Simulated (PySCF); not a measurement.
## Sg⁷⁰⁺: ionisation energy

Sg⁷⁰⁺ [Kr] (1S) → Sg⁷¹⁺ [Ar] 3d10 4s2 4p5 (2P), as a difference of total energies. Calculation: PySCF 2.14, in an even-tempered Gaussian basis (17 s from 13 bohr⁻², ratio 2.5; 14 p from 17 bohr⁻², ratio 2.5; 7 d from 30 bohr⁻², ratio 2.5; 4 f from 81 bohr⁻², ratio 2.7; 4 g from 120 bohr⁻², ratio 2.7); scalar relativity by spin-free X2C-1e. Correlated levels: outer shells: [Ne] frozen; virtual orbitals above 40 to 60 times the deepest correlated orbital energy dropped. The calculations carry no spin-orbit coupling.

| method | ionisation energy (eV) |
| --- | --- |
| UHF | 5591.7 |
| LDA | 5593.3 |
| PBE | 5592.6 |
| PBE0 | 5592.9 |
| r2SCAN | 5593.8 |
| PW91 | 5593.3 |
| B3LYP | 5593.2 |
| MP2 (outer shells) | 5593.5 |
| SCS-MP2 (outer shells) | 5593.2 |

A first-order spin-orbit estimate (lowest level to lowest level, LS coupling) adds -187.9 eV.

Breit and QED terms and the two-electron picture change are absent.

For comparison: 5410 ± 60 eV (theoretical estimate listed by NIST; NIST Atomic Spectra Database, ionization energies).
